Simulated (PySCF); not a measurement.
# Assigning NMR signals

Atoms are numbered as in `[F:1][C:2]([F:3])([F:4])[Si@H:5]1[CH2:6][C@@H:7]([Cl:8])[CH2:9]1`. Hydrogens are named by the atom that carries them. Ha(C6), Ha(C9) are cis to C2 on the ring; Hb(C6), Hb(C9) are trans to C2 on the ring.

How the numbers were obtained: coordinates at the GFN2-xTB level, GIAO PBE0/pcSseg-1 shieldings, in PySCF 2.14 (gas phase, one computed conformer, relativity neglected, equivalent nuclei averaged).

δ = σ(ref) − σ, references computed at the same level: ¹³C (σref 186.93) and ¹H (σref 31.72) vs TMS.

Question: Assign these signals to the numbered atoms. ¹³C{¹H} NMR (computed): δ 138.1 (C), 55.8 (CH), 30.6 (CH2).

Answer: 
138.1 → C2, CF3 carbon: 3 electronegative neighbours deshield it
55.8 → C7, sp3 CH bonded to Cl: deshielded by the electronegative neighbour
30.6 → C6/C9, sp3 CH2 bonded to Si

Question: Assign these signals to the numbered atoms. ¹H NMR (500 MHz, computed): δ 4.70 (m, 1H), 4.37 (m, 1H), 2.34 (m, 2H), 2.28 (m, 2H).

Answer: 
| δ (ppm) | atoms | environment | reason |
| --- | --- | --- | --- |
| 4.70 | H(Si5) | hydrogen on a silicon bonded to 3 C, in a 4-membered ring | – |
| 4.37 | H(C7) | hydrogen on an sp3 CH bonded to Cl | its carbon carries Cl, which withdraws density |
| 2.34 | Ha(C6)/Ha(C9) | hydrogen on an sp3 CH2 bonded to Si | – |
| 2.28 | Hb(C6)/Hb(C9) | hydrogen on an sp3 CH2 bonded to Si | – |

Ha(C6)/Ha(C9) and Hb(C6)/Hb(C9) lie closer than the usual error of such a calculation, so a measured spectrum could show them in the other order.

Carbons that carry Cl, above all several Cl atoms, come out too deshielded, partly because spin–orbit coupling is missing. Splittings by ¹⁹F in the carbon and heteronuclear signals aren't shown, as no couplings were computed. Shifts are as computed. Against solution values, carbons near 30 ppm lie about +3 ppm off and those near 130 ppm about +5 ppm; carbons on Cl a further +6 ppm. Of 1309 compounds with measured shifts, 239 miss one by over three times the rms of a fit or turn the order of signals round; such compounds aren't used in these exercises. No couplings were computed; multiplicities are counted from neighbouring protons, with m where these are inequivalent, close in shift, in a saturated or five-membered ring or joined by F or P, and br s for small geminal =CH2 splittings.

Run time: the PBE0/pcSseg-1 NMR shielding run behind this (15 atoms in its input) took 73 s on one thread of Arm Neoverse N1, with a peak memory of 0.86 GiB. The host was shared with other jobs, which can slow a run.
